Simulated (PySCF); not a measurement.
Members of one series of related molecules.

All values: PBE0/pcSseg-1 (PySCF) at GFN2-xTB geometries, gas phase, one conformer each.

**Question.** Rank by dipole moment, lowest first.
A. `[CH3:1][CH2:2][SiH2:3][SiH2:4][CH3:5]` with C1–C2–Si3–Si4 180°, C2–Si3–Si4–C5 180°
B. `[CH3:1][CH2:2][Si@H:3]([SiH3:4])[SiH2:5][CH3:6]` with C1–C2–Si3–Si4 179°, C2–Si3–Si5–C6 167°
C. `[CH3:1][CH2:2][C@H:3]([SiH3:4])[SiH2:5][CH3:6]` with C1–C2–C3–Si4 -171°, C2–C3–Si5–C6 50°
D. `[CH3:1][NH:2][CH2:3][Si@@H:4]([SiH3:5])[SiH2:6][CH3:7]` with C1–N2–C3–Si4 177°, N2–C3–Si4–Si5 -166°, C3–Si4–Si6–C7 -58°

**Answer.** A (0.08 D), B (0.39 D), C (0.84 D), D (1.70 D).

All values together:

```tsv
SMILES	change	formula	μ (D)	HOMO (eV)	LUMO (eV)	lowest IAO charge (e)	highest IAO charge (e)	lowest Hirshfeld charge (e)	highest Hirshfeld charge (e)
CC[Si@H]([SiH3])[SiH2]C	parent	C3H14Si3	0.39	-7.95	-0.43	-0.699 (C)	+0.464 (Si)	-0.212 (C)	+0.248 (Si)
CC[C@H]([SiH3])[SiH2]C	Si replaced by C	C4H14Si2	0.84	-8.03	0.71	-0.716 (C)	+0.744 (Si)	-0.212 (C)	+0.335 (Si)
CC[SiH2][SiH2]C	terminal Si group replaced by H	C3H12Si2	0.08	-7.89	0.05	-0.702 (C)	+0.459 (Si)	-0.212 (C)	+0.250 (Si)
CNC[Si@@H]([SiH3])[SiH2]C	NH inserted into a C-C bond	C3H15NSi3	1.70	-6.61	-0.33	-0.700 (C)	+0.488 (Si)	-0.211 (C)	+0.243 (Si)
```

Conformers: `[CH3:1][CH2:2][Si@H:3]([SiH3:4])[SiH2:5][CH3:6]` with C1–C2–Si3–Si4 179°, C2–Si3–Si5–C6 167°; `[CH3:1][CH2:2][C@H:3]([SiH3:4])[SiH2:5][CH3:6]` with C1–C2–C3–Si4 -171°, C2–C3–Si5–C6 50°; `[CH3:1][CH2:2][SiH2:3][SiH2:4][CH3:5]` with C1–C2–Si3–Si4 180°, C2–Si3–Si4–C5 180°; `[CH3:1][NH:2][CH2:3][Si@@H:4]([SiH3:5])[SiH2:6][CH3:7]` with C1–N2–C3–Si4 177°, N2–C3–Si4–Si5 -166°, C3–Si4–Si6–C7 -58°.

**Question.** Give the shifts from the parent, `CC[Si@H]([SiH3])[SiH2]C`.

**Answer.** 
```
                   SMILES  change in μ (D)  change in HOMO (eV)  change in LUMO (eV)
   CC[C@H]([SiH3])[SiH2]C            +0.45                -0.08                +1.14
          CC[SiH2][SiH2]C            -0.31                +0.06                +0.48
CNC[Si@@H]([SiH3])[SiH2]C            +1.31                +1.34                +0.10
```

Time and hardware: 4 timed runs behind this (PBE0/pcSseg-1 NMR shielding; inputs of 17 to 22 atoms) took 32 to 70 s of wall time each, on one thread of Arm Neoverse N1. The hosts were shared, so the times are rough.
